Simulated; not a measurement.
Species: Mg. Configuration: [Ne] 3s1 3d1 (not the ground configuration). All-electron calculation, Dirac Kohn-Sham, BLYP, spin-unpolarised, spherical densities, finite nucleus; open shells fill j = l - 1/2 first; Fermi nuclear charge, rms radius 3.057 fm. Program: a radial shooting solver on a logarithmic mesh with Libxc functionals.

Normalised radial functions P(r) = r R(r) (large component), r in bohr:

```
   r/bohr * 2s1/2, o 2p3/2, + 3d3/2 (the largest magnitude, 1.22, reaches the edge; | marks zero, & curves that meet)
  0.01131                             &   *
  0.01509                             &     *
  0.01996                             &      *
  0.02662                             +o       *
  0.03522                             +o        *
  0.04698                             + o         *
  0.06216                             +  o        *
  0.08291                             +    o      *
   0.1106                             +       o *
   0.1463                             +    *     o
   0.1951                           * +              o
   0.2582                  *          +                   o
   0.3444         *                   +                       o
   0.4556   *                         +                        o
   0.6077  *                          +                       o
   0.8041      *                      |+                  o
    1.072              *              |+             o
    1.419                     *       |+       o
    1.893                          *  | + o
    2.504                            *|o +
     3.34                             &    +
    4.419                             &     +
    5.894                             &      +
    7.799                             &      +
     10.4                             &     +
    13.76                             &   +
    18.36                             & +
    24.29                             &+
    32.39                             &
```

2s1/2: eigenvalue -85.144 eV, 1 radial node at r = 0.179 bohr, <r> = 0.697 bohr, 90 % of the charge inside 1.11 bohr. 2p3/2: eigenvalue -51.989 eV, 0 radial nodes, <r> = 0.689 bohr, 90 % of the charge inside 1.18 bohr. 3d3/2: eigenvalue -0.547 eV, 0 radial nodes, <r> = 9.18 bohr, 90 % of the charge inside 14.7 bohr.

The run behind this took 0.09 s (wall time) on one thread (processor not recorded).
